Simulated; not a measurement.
All-electron atom: Np55+ in [Kr] 4d2.

Method: Dirac Kohn-Sham, relativistic LDA (MacDonald-Vosko exchange, VWN5 correlation), spin-unpolarised, spherical densities, finite nucleus; open shells fill j = l - 1/2 first; Fermi nuclear charge, rms radius 5.7436 fm; computed with a radial shooting solver on a logarithmic mesh with Libxc functionals.

Energy parts (hartree):
| part | energy |
|---|---|
| total | -26456.2891 |
| kinetic | 32888.0174 |
| electron-nucleus | -64023.4184 |
| Hartree | 4959.4783 |
| exchange-correlation | -280.3663 |

Orbitals (lengths in bohr, moments of r in powers of bohr; <r^-3> diverges for s and p1/2):
| orbital | occ. | eigenvalue (hartree) | <r^2> | <1/r> | <r^-3> |
|---|---|---|---|---|---|
| 1s1/2 | 2 | -4439.848 | 0.0002568 | 124.1 | - |
| 2s1/2 | 2 | -923.2850 | 0.003766 | 31.49 | - |
| 2p1/2 | 2 | -895.8566 | 0.002587 | 31.44 | - |
| 2p3/2 | 4 | -749.6333 | 0.003741 | 23.02 | 36410 |
| 3s1/2 | 2 | -312.6197 | 0.02376 | 11.62 | - |
| 3p1/2 | 2 | -300.3197 | 0.02124 | 11.53 | - |
| 3p3/2 | 4 | -265.4376 | 0.02688 | 9.302 | 9413 |
| 3d3/2 | 4 | -246.2896 | 0.01998 | 9.189 | 1682 |
| 3d5/2 | 6 | -239.1281 | 0.02146 | 8.743 | 1291 |
| 4s1/2 | 2 | -146.7748 | 0.09418 | 5.521 | - |
| 4p1/2 | 2 | -141.2749 | 0.09152 | 5.443 | - |
| 4p3/2 | 4 | -129.6360 | 0.1086 | 4.668 | 3263 |
| 4d3/2 | 2 | -121.2436 | 0.1002 | 4.552 | 582.1 |
| 4d5/2 | 0 | -118.8456 | 0.1047 | 4.395 | 440.2 |

The highest occupied level is 4d3/2 at -3299.2 eV. For comparison, the ionisation energy in NIST's Atomic Spectra Database is 3338 eV (theoretical). In exact Kohn-Sham theory the highest level is minus the ionisation energy; the functional's error, spin-orbit coupling or QED terms that a run lacks, the filling of open shells and the uncertainty of a tabulated value can all part the two. The density falls to 0.001 e/bohr^3 at r = 0.81 bohr. Summed over all electrons, <r^2> = 1.441 bohr^2, which gives a Langevin (diamagnetic) susceptibility term of -1.14 x 10^-6 cm^3/mol. The electron density at the nucleus is 6.637e+06 e/bohr^3.

Beside tabulated values, note that spin-unpolarised runs miss the spin-polarisation part of the exchange energy of open shells.

The run behind this took 0.09 s of wall time on one thread (processor not recorded).
